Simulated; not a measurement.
# Energy profile

The step: C₂H₉NSi (CN(C)[SiH3]) → C₂H₅N (C=NC) + SiH₄; bonds formed: Si1–H5; bonds broken: Si1–N2, C4–H5 (atoms numbered as in the saddle structure below).

| atom | x (Å) | y (Å) | z (Å) |
| --- | --- | --- | --- |
| Si1 | 0.6553 | 0.7223 | 1.1471 |
| N2 | 0.0415 | -0.2328 | -0.2849 |
| C3 | -0.7854 | -1.4127 | -0.2346 |
| C4 | 0.1041 | 0.5423 | -1.3384 |
| H5 | 0.3245 | 1.9683 | -0.0397 |
| H6 | -0.5766 | 1.2616 | 1.7884 |
| H7 | 2.0016 | 1.3466 | 1.3747 |
| H8 | 0.8890 | -0.5435 | 1.9736 |
| H9 | -1.0671 | -1.6120 | 0.7995 |
| H10 | -0.2585 | -2.2909 | -0.6184 |
| H11 | -1.6867 | -1.2621 | -0.8377 |
| H12 | 0.9864 | 1.1064 | -1.5891 |
| H13 | -0.6282 | 0.4067 | -2.1405 |

Electronic energies by CCSD(T) at an estimated basis limit (MP2 extrapolated from triple and quadruple zeta, plus CCSD(T) − MP2 in triple zeta), on PBE0-D4/def2-TZVP structures; C2H9NSi, closed shell; no counterpoise correction. Basis: def2-TZVPP and def2-QZVPP; cores frozen in the correlated methods. Extrapolation: Hartree–Fock as exp(−7.88 √X), correlation as X^−2.97.

(1) Give the profile in eV, counted from the start structure. (To be estimated.)

The T1 diagnostic stays at or below 0.021.

## Answers

(1) The calculation gives:
| point | eV |
| --- | --- |
| start structure | 0.000 |
| saddle | 3.617 |
| end structure | 1.450 |
| separated: SiH4 (Si1, H5, H6, H7, H8; singlet) + C2H5N (linked as [CH2][N][CH3]; N2, C3, C4, H9, H10, H11, H12, H13; singlet) | 1.580 |

For scale, one of the runs: CCSD(T)/def2-TZVPP, 261 basis functions, launched by `dft run in.yaml --threads 4 --pin off --events-out ev --progress --plain --max-ram 9574MiB`. The run took 2.4 min on 4 CPU threads of an Arm Neoverse V1 (shared host), with 6.2 GiB of host memory at its peak.
